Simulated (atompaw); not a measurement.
## Scattering properties, PAW (atompaw) potential for francium (Fr)

| Item | Value |
| --- | --- |
| Element | francium (Fr) |
| Generator | atompaw 4.2.0.5 |
| Type | PAW |
| Functional | LDA (PW92) |
| Relativity | scalar-relativistic |
| Frozen core | [Rn] |
| Valence charge | 1 |
| Reference configuration | 6d0 7s0.5 7p0.5 |
| Partial waves | 7s (bound): rc 3.00 bohr; 7s channel at 1.85 Ry: rc 3.00 bohr; 7p (bound): rc 3.00 bohr; 7p channel at 0.35 Ry: rc 3.00 bohr; 6d (bound, empty): rc 3.00 bohr; 6d channel at 2 Ry: rc 3.00 bohr |
| Local potential | bessel scheme, radius 2.54 bohr |
| Core correction | smooth core density matched at 2.05 bohr |
| Augmentation charge | besselshape compensation charge, radius 2.20 bohr; PAW radius 3.00 bohr; waves and projectors: custom polynom vanderbiltortho |

The phase is arctan(r·u′/u) with u = r·R(r), unwrapped; energies in Ry, scanned from -2 to 5 Ry. A pole is an energy at which the radial function vanishes at the test radius. The pseudo phase is shifted by a multiple of π to meet the all-electron one at the reference energy, and phase errors are pseudo minus all-electron; the curves can meet again beyond the range given. Levels narrower than the energy grid can be missing from the lists of poles.

Problem. For each channel, where are the poles, and over which energies does the pseudopotential scatter like the atom?

Solution.

```tsv
channel	radius (bohr)	reference energy (Ry)	poles, all-electron	poles, pseudo	unbroken range about the reference energy with phases within 0.05 rad	phase error 1 Ry above the reference energy (rad)
s	3.00	-0.20	-1.96, 3.89	-1.84, 4.00	above -1.8	+0.005
p	3.00	-0.08	-0.37	-0.37	the whole range	-0.000
d	3.00	-0.06	1.81	1.81	below 4.1	-0.000
```

Note: ghost states, extra bound levels that the all-electron valence spectrum of the same l lacks: s at -27.6 eV, p at -13.1 eV. A true bound ghost makes a file unfit for plane-wave use.

Phases in the d channel:

| E (Ry) | all-electron | pseudo |
| --- | --- | --- |
| -2.00 | 1.315 | 1.314 |
| -1.76 | 1.295 | 1.294 |
| -1.52 | 1.270 | 1.269 |
| -1.28 | 1.237 | 1.236 |
| -1.04 | 1.193 | 1.192 |
| -0.80 | 1.129 | 1.129 |
| -0.56 | 1.029 | 1.029 |
| -0.32 | 0.853 | 0.853 |
| -0.08 | 0.496 | 0.496 |
| 0.16 | -0.182 | -0.182 |
| 0.40 | -0.829 | -0.830 |
| 0.64 | -1.159 | -1.159 |
| 0.88 | -1.326 | -1.326 |
| 1.12 | -1.424 | -1.424 |
| 1.36 | -1.489 | -1.489 |
| 1.60 | -1.537 | -1.537 |
| 1.84 | -1.575 | -1.575 |
| 2.08 | -1.607 | -1.607 |
| 2.32 | -1.637 | -1.637 |
| 2.56 | -1.666 | -1.667 |
| 2.80 | -1.696 | -1.697 |
| 3.04 | -1.730 | -1.731 |
| 3.28 | -1.768 | -1.771 |
| 3.52 | -1.817 | -1.823 |
| 3.76 | -1.885 | -1.896 |
| 4.00 | -1.985 | -2.013 |
| 4.24 | -2.158 | -2.229 |
| 4.48 | -2.499 | -2.701 |
| 4.72 | -3.152 | -3.504 |
| 4.96 | -3.813 | -4.052 |

The atompaw run behind this needed 15 s on one thread (processor not recorded).
